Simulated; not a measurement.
Fr86+, configuration 1s1. Calculated with a radial shooting solver on a logarithmic mesh with Libxc functionals: scalar-relativistic Kohn-Sham, HCTH/407, spin-polarised, spherical densities, finite nucleus; open shells are filled with parallel spins first (spin-orbit coupling, left out, can overturn this in heavy ions); Fermi nuclear charge, rms radius 5.6951 fm.

Unscreened Slater integrals over Kohn-Sham orbitals (hartree). They are taken over the spin-up orbitals. Empty in this configuration: 2s.

\begin{tabular}{lr}
integral & value \\ \hline
F0(1s,1s) & 65.308 \\
F0(1s,2s) & 21.882 \\
G0(1s,2s) & 2.4061 \\
F0(2s,2s) & 15.352 \\
\end{tabular}

Time and hardware: the run behind this took 0.04 s on one thread (processor not recorded).
